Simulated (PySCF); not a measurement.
**NMR data sheet: C₄H₇BF₂O₃**

```
Formula                               : C4H7BF2O3
SMILES                                : FC(F)O[C@@H]1CCOBO1
Point group of the computed structure : C1
Carbon signals                        : 4
Proton signals                        : 7
```

Molfile (atoms numbered from 1):
```
C4H7BF2O3
     RDKit          3D

 17 17  0  0  0  0  0  0  0  0999 V2000
    2.8319   -0.9160    1.3253 F   0  0  0  0  0  0  0  0  0  0  0  0
    2.3440   -1.2380    0.1068 C   0  0  0  0  0  0  0  0  0  0  0  0
    2.8118   -2.4373   -0.2233 F   0  0  0  0  0  0  0  0  0  0  0  0
    0.9861   -1.3414    0.1589 O   0  0  0  0  0  0  0  0  0  0  0  0
    0.3007   -0.1398    0.3396 C   0  0  2  0  0  0  0  0  0  0  0  0
   -1.1605   -0.4565    0.5509 C   0  0  0  0  0  0  0  0  0  0  0  0
   -1.9699    0.8241    0.5245 C   0  0  0  0  0  0  0  0  0  0  0  0
   -1.7084    1.5789   -0.6412 O   0  0  0  0  0  0  0  0  0  0  0  0
   -0.5107    1.4746   -1.2634 B   0  0  0  0  0  0  0  0  0  0  0  0
    0.4885    0.6660   -0.7962 O   0  0  0  0  0  0  0  0  0  0  0  0
    2.6896   -0.4792   -0.6155 H   0  0  0  0  0  0  0  0  0  0  0  0
    0.7241    0.3965    1.2094 H   0  0  0  0  0  0  0  0  0  0  0  0
   -1.4774   -1.1320   -0.2604 H   0  0  0  0  0  0  0  0  0  0  0  0
   -1.2939   -0.9916    1.5022 H   0  0  0  0  0  0  0  0  0  0  0  0
   -1.7448    1.4469    1.4087 H   0  0  0  0  0  0  0  0  0  0  0  0
   -3.0470    0.6029    0.5495 H   0  0  0  0  0  0  0  0  0  0  0  0
   -0.3075    2.1186   -2.2592 H   0  0  0  0  0  0  0  0  0  0  0  0
  1  2  1  0
  2  3  1  0
  2  4  1  0
  4  5  1  0
  5  6  1  0
  6  7  1  0
  7  8  1  0
  8  9  1  0
  9 10  1  0
 10  5  1  0
  2 11  1  0
  5 12  1  1
  6 13  1  0
  6 14  1  0
  7 15  1  0
  7 16  1  0
  9 17  1  0
M  END
```

Calculated, not measured (PySCF): geometry: PBE0-D3(BJ)/def2-SVP, PBE/pcSseg-1 with gauge-including orbitals. Relativity neglected, no solvent, single conformer.

δ = σ(ref) − σ, references computed at the same level: 1H (σref 31.20), 13C (σref 180.03) vs TMS; 19F (σref 144.73) vs CFCl3; BF3·OEt2 for 11B (σref 94.77); 17O (σref 334.63) against H2O.

| carbon | δC, type | δH (multiplicity) | HMBC from (2–3 bonds) | span of the C tensor (ppm) |
| --- | --- | --- | --- | --- |
| C2 | 123.1, CH | 6.75 (m) | H12 | 38 |
| C5 | 94.2, CH | 5.53 (m) | H11, H17, H15, H16, H13, H14 | 40 |
| C6 | 35.6, CH2 | H13 1.88 (m); H14 1.88 (m) | H12, H15, H16 | 18 |
| C7 | 63.4, CH2 | H15 4.16 (m); H16 4.08 (m) | H12, H17, H13, H14 | 64 |

Other nuclei:
| atoms | nucleus | environment | δ (ppm) | σ (ppm) |
| --- | --- | --- | --- | --- |
| H17 | 1H | hydrogen on a boron bonded to 2 O, in a 6-membered ring | 4.20 | 26.99 |
| F1 | 19F | fluorine of a CF2 group | -122.3 | 267.0 |
| F3 | 19F | fluorine of a CF2 group | -125.8 | 270.6 |
| B9 | 11B | boron bonded to 2 O, H, in a 6-membered ring | 21.8 | 73.0 |
| O10 | 17O | oxygen bonded to C, B, in a 6-membered ring | 186.3 | 148.4 |
| O4 | 17O | ether oxygen | 173.8 | 160.8 |
| O8 | 17O | oxygen bonded to C, B, in a 6-membered ring | 147.0 | 187.6 |

1. δC 123.1: sp3 CH bonded to 2 F and O; 3 electronegative neighbours deshield it.
2. δC 94.2: sp3 carbon bearing two oxygens; 2 electronegative neighbours deshield it.
3. δC 63.4: sp3 CH2 bonded to O; pulled downfield by the heteroatom.
4. δC 35.6: sp3 CH2 in a ring; aliphatic region, no heteroatom directly attached.
5. δH 5.53: hydrogen on an sp3 carbon bearing two oxygens; its carbon carries O, which withdraws density.

Hydrogens on boron are broadened and split by 11B (spin 3/2, 80 %) and 10B (spin 3). Splittings by 19F in the carbon and heteronuclear signals aren't shown, as no couplings were computed. Shifts are as computed. Against solution values, carbons near 30 ppm lie about +2 ppm off and those near 130 ppm about +2 ppm. Of 1211 compounds with measured shifts, 218 miss one by over three times the rms of a fit or turn the order of signals round; such compounds aren't used in these exercises. Unscaled 19F shifts against computed CFCl3 carry errors that often reach 10 to 50 ppm. Experimental scales use liquid or dissolved standards, which lie at an offset from isolated H2O (liquid H2O: subtract about 36 ppm). No couplings were computed; multiplicities are counted from neighbouring protons, with m where these are inequivalent, close in shift, in a saturated or five-membered ring or joined by F or P, and br s for small geminal =CH2 splittings.

Time and hardware: the PBE/pcSseg-1 NMR shielding run behind this (17 atoms in its input) took 80 s on one thread of Arm Neoverse N1, with a peak memory of 0.89 GiB. The host was shared, so the time is rough.
